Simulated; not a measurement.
Tl III, 79 electrons, occupied as [Xe] 4f14 5d9.5 6s1 5f0.5 (fractional occupations, a model configuration). All-electron calculation, scalar-relativistic Kohn-Sham, PBE, spin-polarised, spherical densities, finite nucleus; open shells are filled with parallel spins first (spin-orbit coupling, left out, can overturn this in heavy ions); Fermi nuclear charge, rms radius 5.4759 fm. Program: a radial shooting solver on a logarithmic mesh with Libxc functionals.

Local quantities along the radius. ELF = 1/(1 + alpha^2) is the electron localisation function; alpha = (tau - tau_W)/tau_unif compares the Pauli kinetic energy density with that of the uniform gas (summed over spins). tau is taken from the large components.

```
   r/bohr * ELF (the largest magnitude, 1, reaches the edge; | marks zero)
0.0006198 |                                                      *
0.0008604 |                                                      *
 0.001194 |                                                      *
 0.001658 |                                                      *
 0.002302 |                                                      *
 0.003195 |                                                      *
 0.004436 |                                                      *
 0.006108 |                                                      *
  0.00848 |                                                    *
  0.01177 |                                               *
  0.01634 |                              *
  0.02268 |                 *
  0.03149 |                         *
  0.04371 |                                       *
  0.06068 |                                   *
  0.08424 |                   *
   0.1169 |                             *
   0.1623 |                                      *
   0.2254 |                 *
   0.3103 |                            *
   0.4308 |                                      *
    0.598 |                    *
   0.8302 |                         *
    1.152 |                                   *
      1.6 |                        *
    2.221 |              *
    3.083 |   *
     4.28 *
    5.941 *
    8.248 *
    11.45 *
```

On this mesh the ELF has minima near r = 0.023, 0.084, 0.26, 0.71 bohr, which separate the shells, and maxima near 0.051 (0.74), 0.16 (0.70), 0.43 (0.70), 1.2 (0.66).

Run time: the calculation behind this took 0.3 s on one thread (processor not recorded).
